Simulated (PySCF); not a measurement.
The numbers below are computed, except where a source is named.
C3H11GeSi

C3H11GeSi is a small molecule (built as: C site whose three back bonds go to SiH3, CH3, GeH3; end group CH2), neutral, doublet. The structure, one conformer, was relaxed in the gas phase by PBE0-D3(BJ)/def2-SVP. No frequency run checks that it is a minimum.

SMILES: [CH2][C](C)([SiH3])[GeH3]

```csv
atom,x (Å),y (Å),z (Å)
C1,-0.137,-0.209,0.044
Si2,-0.962,1.403,-0.549
C3,-0.275,-0.351,1.564
Ge4,1.794,-0.132,-0.440
C5,-0.756,-1.324,-0.700
H6,-0.326,2.601,0.088
H7,-2.412,1.379,-0.183
H8,-0.832,1.527,-2.033
H9,0.204,-1.277,1.922
H10,0.185,0.492,2.103
H11,-1.336,-0.396,1.861
H12,2.461,1.108,0.193
H13,1.946,-0.068,-1.971
H14,2.474,-1.408,0.095
H15,-0.713,-1.369,-1.792
H16,-1.290,-2.121,-0.175
```

EPR values by unrestricted B3LYP, IGLO-III on C Si, def2-TZVP-core on Ge, pcH-1 on H (-core: s and p functions uncontracted, three tight s functions added).

**Question.** Predict g and the largest hyperfine couplings. Where does the spin sit?

**Answer.** g = 2.0004, 2.0022, 2.0030. The spin sits on C5 (101 %, bonded to 1 C + 2 H) by Mulliken populations.
```
atom  isotope  isotropic (MHz)  dipolar, principal values (MHz)
  C5      13C             76.0              -71.5, -70.7, 142.2
 Si2     29Si           -122.5                  -14.1, 6.3, 7.8
 H16       1H            -60.2                 -35.0, 0.9, 34.0
 H15       1H            -58.4                 -34.6, 0.3, 34.3
 Ge4     73Ge            -55.5                   -6.6, 3.0, 3.6
 H12       1H             36.1                  -1.5, -0.6, 2.1
```

**Question.** How do the isotropic couplings move with BHandHLYP?

**Answer.** C5 76.0 to 105.3 MHz, Si2 -122.5 to -117.5 MHz, H16 -60.2 to -73.6 MHz, H15 -58.4 to -71.4 MHz.

Hyperfine couplings lack scalar relativity, which matters from Cu on.

Cost: of two timed runs behind this (inputs of 16 atoms), the shorter took 3.8 min of wall time and the longer 4 min, on one thread of Arm Neoverse V2. The hosts were shared with other jobs, which can slow a run.
